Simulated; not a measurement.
`CC(N)[SiH2]N` + `C=CCC` → `C=C[SiH2]N` + `CCC(C)N`  (formal exchange of groups at the Si–C bond)

Computed with an electronic-structure code on PBE0-D4/def2-TZVP structures; ΔE is electronic, products minus reactants. CBS: MP2 limit from def2 TZ/QZ plus the TZ coupled-cluster correction, frozen cores. DFT in def2-TZVPP. Each species was taken in one conformer, which may not be the lowest.

`CC(N)[SiH2]N`:

Z-matrix (Å, degrees):
```
C
C 1 1.518
H 1 1.093 2 111.4
H 1 1.093 2 110.8 3 120.7
H 1 1.096 2 111.0 3 -119.6
N 2 1.464 1 109.9 3 -178.2
Si 2 1.887 1 111.4 3 -61.3
H 2 1.103 1 108.2 3 58.2
H 6 1.014 2 110.8 1 -55.1
H 6 1.013 2 110.1 1 -173.7
N 7 1.726 2 109.8 1 -162.0
H 7 1.491 2 110.8 1 80.5
H 7 1.493 2 107.4 1 -38.6
H 11 1.006 7 119.1 2 -136.3
H 11 1.008 7 119.4 2 82.7
```

`C=CCC`:

Z-matrix (Å, degrees):
```
C
C 1 1.492
C 1 1.525 2 112.5
H 1 1.094 2 109.5 3 122.8
H 1 1.097 2 109.0 3 -120.9
C 2 1.325 1 125.3 3 -120.1
H 2 1.090 1 115.8 3 59.0
H 3 1.093 1 111.1 2 -58.0
H 3 1.092 1 111.2 2 -178.0
H 3 1.092 1 110.9 2 61.6
H 6 1.086 2 121.3 1 -0.7
H 6 1.084 2 121.7 1 179.5
```

`C=C[SiH2]N`:

Cartesian coordinates in Å:
```
C 1.509 0.871 0.356
C 0.743 0.663 -0.711
Si -0.820 -0.352 -0.660
N -1.207 -1.003 0.879
H 2.419 1.464 0.317
H 1.252 0.450 1.324
H 1.049 1.110 -1.658
H -0.677 -1.485 -1.614
H -1.954 0.510 -1.092
H -1.593 -0.429 1.610
H -0.720 -1.801 1.249
```

`CCC(C)N`:

```xyz
16

C     0.525   -1.813   -0.616
C    -0.386   -0.599   -0.580
C     0.234    0.628    0.092
C    -0.701    1.820    0.011
N     0.622    0.434    1.484
H     0.772   -2.164    0.389
H     0.054   -2.647   -1.140
H     1.463   -1.586   -1.130
H    -1.319   -0.847   -0.057
H    -0.672   -0.329   -1.603
H     1.155    0.876   -0.452
H    -1.630    1.616    0.554
H    -0.966    2.045   -1.024
H    -0.237    2.702    0.456
H    -0.192    0.196    2.041
H     1.276   -0.333    1.575
```

| level | ΔE (kJ/mol) |
| --- | --- |
| PBE0-D4 | -11.6 |
| PBE | -9.8 |
| HF/def2-TZVPP | -16.9 |
| SCS-MP2/def2-TZVPP | -14.9 |
| CCSD(T)/def2-TZVPP | -15.5 |
| HF/def2-QZVPP | -16.8 |
| MP2/def2-QZVPP | -14.3 |
| CCSD/CBS(def2) | -15.0 |

(1) What does CCSD(T)/CBS give? (Best estimate.)

Largest T1 diagnostic among the species: 0.011.

## Answers

(1) Computed: -15.0 kJ/mol. The listed levels differ from it by 3.4, 5.2, -1.9, 0.1, -0.5, -1.8, 0.7, 0.0 kJ/mol.

CCSD(T)/CBS has its own doubt, a few kJ/mol and more with outer-core shells, so smaller differences from it don't rank the levels.

Wall-clock times of runs on species here (11 to 16 atoms): PBE0-D4/def2-TZVPP single point (4 runs), 1.9 to 6.5 s each; MP2/def2-QZVPP single point (4 runs), 20 to 51 s each; PBE0-D4/def2-TZVP relaxation (4 runs), 19 to 64 s each; PBE0-D4/def2-TZVP vibrational analysis (3 runs), 1.8 to 5.3 min each; CCSD(T)/def2-TZVPP single point (4 runs), 93 s to 12 min each. They ran on 2 to 4 threads of Arm Neoverse V2 or Intel Xeon Platinum 8375C (where recorded). Some hosts were shared, so the times are rough. The program was a development build.
